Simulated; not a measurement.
Two members of one family (Series SnMeX3), computed with an electronic-structure code in the gas phase; def2 core potentials for Sn, no spin–orbit coupling. The two geometries come from different levels. Binding counts from free atoms in the multiplicity of their measured ground term, without zero-point energy. A dash marks a value that wasn't run or was left out as unsound. The structures are stationary points that may keep the symmetry of their start. Remarks come from the PBE and PBE0 runs and from stability tests at other levels; not every state was tested. HOMO above LUMO (over both spins in singlets and doublets, within one spin in higher multiplets; at PBE or PBE0), or a gap under 0.15 eV within one spin, warns that the state may not be the lowest or that an electron is smeared out.

First: SnMeF3 (singlet, charge 0, PBE0-D4/def2-SVP geometry).

Cartesian coordinates in Å:
```
Sn 0.214 -0.704 0.503
C -0.294 0.965 -0.690
H -1.171 0.705 -1.296
H 0.561 1.204 -1.335
H -0.522 1.809 -0.027
F 1.788 -0.455 1.576
F 0.567 -2.307 -0.493
F -1.143 -1.216 1.762
```

```csv
level,HOMO (eV),LUMO (eV),gap (eV),vertical triplet (eV),binding per atom (eV)
PBE-D4/def2-SVP,-8.37,-2.71,5.67,–,3.75
PBE-D4/def2-TZVP,-8.68,-3.03,5.65,5.31,3.79
r2SCAN-D4/def2-TZVP,-9.06,-2.76,6.30,5.56,3.72
PBE0-D4/def2-SVP,-10.08,-1.78,8.29,–,3.61
PBE0-D4/def2-TZVP,-10.24,-2.04,8.20,5.86,3.67
```

Second: SnMeEt3 (singlet, charge 0, r2SCAN-D4/def2-SVP geometry).

```xyz
26

Sn    0.018   -0.007   -0.012
C     1.106   -1.112   -1.528
H     2.183   -1.119   -1.302
H     0.961   -0.654   -2.518
H     0.754   -2.155   -1.574
C     0.278   -1.011    1.904
C     1.741   -1.123    2.328
H    -0.185   -2.010    1.822
H    -0.309   -0.456    2.656
H     1.853   -1.641    3.297
H     2.339   -1.687    1.591
H     2.215   -0.133    2.436
C    -2.090    0.040   -0.560
C    -2.718   -1.349   -0.653
H    -2.170    0.573   -1.523
H    -2.617    0.663    0.184
H    -3.783   -1.304   -0.942
H    -2.209   -1.980   -1.401
H    -2.670   -1.887    0.309
C     0.812    2.018    0.086
C     0.610    2.806   -1.208
H     1.885    1.944    0.336
H     0.330    2.528    0.937
H     1.029    3.826   -1.141
H     1.095    2.315   -2.068
H    -0.459    2.915   -1.458
```

Q: Estimate how these quantities change from the first to the second (second minus first).

A: 
```csv
level,Δ HOMO (eV),Δ LUMO (eV),Δ gap (eV),Δ vertical triplet (eV),Δ binding per atom (eV)
PBE-D4/def2-SVP,2.55,2.93,0.38,–,0.21
PBE-D4/def2-TZVP,2.79,2.79,0.00,–,0.15
r2SCAN-D4/def2-TZVP,2.96,3.04,0.08,0.34,0.18
PBE0-D4/def2-SVP,3.06,2.87,-0.19,–,0.32
PBE0-D4/def2-TZVP,3.20,2.62,-0.58,0.25,0.24
```

Remarks: gap within one spin near zero at PBE or PBE0 (triplet), HOMO above LUMO (triplet).

Wall time of the runs: PBE-D4/def2-SVP single point (2 runs, 8 to 26 atoms), 0.6 to 3.7 s each on 4 to 6 threads; PBE-D4/def2-TZVP single point (4 runs, 8 to 26 atoms), 1.2 to 7 s each on 4 to 6 threads; PBE0-D4/def2-SVP single point (2 runs, 8 to 26 atoms), 0.85 to 6 s each on 4 to 6 threads; PBE0-D4/def2-SVP relaxation (8 atoms), 6 s on 4 threads; r2SCAN-D4/def2-TZVP single point (5 runs, 8 to 26 atoms), 2.5 to 54 s each on 4 to 6 threads; PBE0-D4/def2-TZVP single point (6 runs, 8 to 26 atoms), 2.5 s to 2.5 min each on 4 to 6 threads; r2SCAN-D4/def2-SVP relaxation (26 atoms), 48 s on 6 threads. They ran on AMD EPYC 7R43 or Arm Neoverse V2. Launch command of the longest: `dft run in.yaml --threads 6 --pin off --events-out ev --progress --plain --max-ram 7833MiB`. Each time covers all that its run computed. The hosts were shared, and the program was a development build.
